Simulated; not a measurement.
All-electron atom: Eu2+ in [Kr] 4d10 4f7 5s2 5p4 6p2 (not the ground configuration).

All-electron calculation, scalar-relativistic Kohn-Sham, Wu-Cohen GGA, spin-polarised, spherical densities, point nucleus; open shells are filled with parallel spins first (spin-orbit coupling, left out, can overturn this in heavy ions). Program: a radial shooting solver on a logarithmic mesh with Libxc functionals.

Energy parts (hartree):
total: -10840.7421
kinetic: 11614.8878
electron-nucleus: -26371.0557
Hartree: 4156.1511
exchange-correlation: -240.7253

Orbitals (lengths in bohr, moments of r in powers of bohr; <r^-3> diverges for s and p1/2; r(max) is where P^2 peaks):
orbital  occ.  eigenvalue (hartree)   r(max)  <r^-3>      <r^4>      <r>
1s up       1             -1778.394  0.01420       -  1.225e-06  0.02232
1s down     1             -1778.388  0.01420       -  1.225e-06  0.02232
2s up       1             -292.8079  0.08056       -  0.0001961  0.09512
2s down     1             -292.8029  0.08056       -  0.0001961  0.09512
2p up       3             -261.0124  0.06512   10780  0.0001459  0.08389
2p down     3             -261.0062  0.06512   10780  0.0001459  0.08389
3s up       1             -65.17325   0.2289       -   0.007659   0.2497
3s down     1             -65.08107   0.2288       -   0.007631   0.2495
3p up       3             -55.27790   0.2245    2244   0.008021   0.2482
3p down     3             -55.18578   0.2244    2249   0.007986   0.2479
3d up       5             -42.03172   0.1838   303.7   0.006442   0.2261
3d down     5             -41.95951   0.1837   304.5   0.006400   0.2258
4s up       1             -13.76471   0.5275       -     0.1910   0.5665
4s down     1             -13.54159   0.5273       -     0.1907   0.5663
4p up       3             -10.51215   0.5507   496.5     0.2513   0.6001
4p down     3             -10.28908   0.5504   496.3     0.2509   0.5998
4d up       5              -5.98105   0.5737   55.77     0.4048   0.6552
4d down     5              -5.75701   0.5732   55.77     0.4048   0.6548
4f up       7              -1.11563   0.5925   7.166      2.674   0.8949
4f down     0              -0.89580   0.5929   7.032      3.281   0.9192
5s up       1              -2.63463    1.221       -      5.934    1.343
5s down     1              -2.43793    1.228       -      6.298    1.360
5p up       3              -1.81826    1.370   74.15      10.63    1.538
5p down     1              -1.64322    1.387   69.99      11.68    1.569
5d up       0              -0.81960    1.783   5.008      45.40    2.141
5d down     0              -0.69323    1.845   4.373      52.39    2.226
6s up       0              -0.71735    2.957       -      177.3    3.182
6s down     0              -0.62167    2.982       -      177.4    3.182
6p up       2              -0.53316    3.482   12.22      335.1    3.734

The highest occupied level is 6p up at -14.508 eV. The configuration is held as typed, so some empty levels lie below it. Spin moment in Bohr magnetons: 11. The density falls to 0.001 e/bohr^3 at r = 5.01 bohr. Summed over all electrons, <r^2> = 62.44 bohr^2, which gives a Langevin (diamagnetic) susceptibility term of -49.5 x 10^-6 cm^3/mol.

Cost: the run behind this took 0.25 s of wall time on one thread (processor not recorded).
